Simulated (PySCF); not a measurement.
**Electric field gradients of SMILES [Cl][Zr+2]12345678([Cl])(<-[cH]9[cH]->1[cH]->2[cH-]->3[cH]->49)<-[cH]1[cH]->5[cH]->6[cH-]->7[cH]->81, C$_{10}$H$_{10}$Cl$_{2}$Zr**

Geometry (Å), atoms numbered from 1 in this order:
```xyz
23

Zr    0.681   -0.035   -0.001
C    -1.337    0.230    1.470
C    -0.412    1.216    1.878
C     0.702    0.556    2.463
C     0.472   -0.830    2.396
C    -0.778   -1.041    1.759
H    -2.308    0.412    1.014
H    -0.530    2.294    1.771
H     1.595    1.042    2.852
H     1.157   -1.609    2.725
H    -1.238   -2.008    1.557
C    -1.205   -0.610   -1.534
C    -0.057   -1.184   -2.121
C     0.805   -0.133   -2.521
C     0.174    1.093   -2.210
C    -1.059    0.806   -1.583
H    -2.060   -1.154   -1.135
H     0.152   -2.248   -2.214
H     1.791   -0.251   -2.966
H     0.590    2.084   -2.378
H    -1.782    1.541   -1.232
Cl    2.313    1.742   -0.007
Cl    2.193   -1.923   -0.004
```

Calculated values (PySCF 2.14.0): field gradients with picture change, PBE0/pcSseg-1 (x2c-TZVPall-2c with s functions decontracted on Zr), two-component X2C with spin–orbit coupling (screened-nuclear two-electron part), no solvent, finite nuclei, structure from PBE0-D3(BJ)/def2-SVP.

Quadrupole moments (barn): 91Zr -0.176, 35Cl -0.08165. Density functionals give field gradients at transition metals only roughly, most of all for d10 centres.

(1) Give Vzz, the asymmetry η and eQq/h.

(2) Where would the pure NQR of 35Cl at Cl22/Cl23 lie?

(3) What do the heavy atoms' gradients become without picture change?

## Answers

(1) 
```csv
nucleus,atoms,Vzz (au),η,eQq/h (MHz)
91Zr,Zr1,0.370,0.46,-15.31
35Cl,Cl22/Cl23,0.970,0.74,-18.61
```

(2) I = 3/2: ν = ½|eQq/h|(1 + η²/3)^½ = 10 MHz, an estimate for the free molecule; solids mostly lie some per cent lower.

(3) 
| atoms | with picture change | without |
| --- | --- | --- |
| Zr1 | 0.370 | 0.400 |

Vzz in au. Without picture change the untransformed operator acts on decoupled orbitals, whose amplitude near the nucleus is too large.

Timing: the PySCF run behind this (23 atoms in its input) took 14 min on 2 threads of Intel Xeon Platinum 8488C, with a peak memory of 3.4 GiB. The host was shared, so the time is rough.
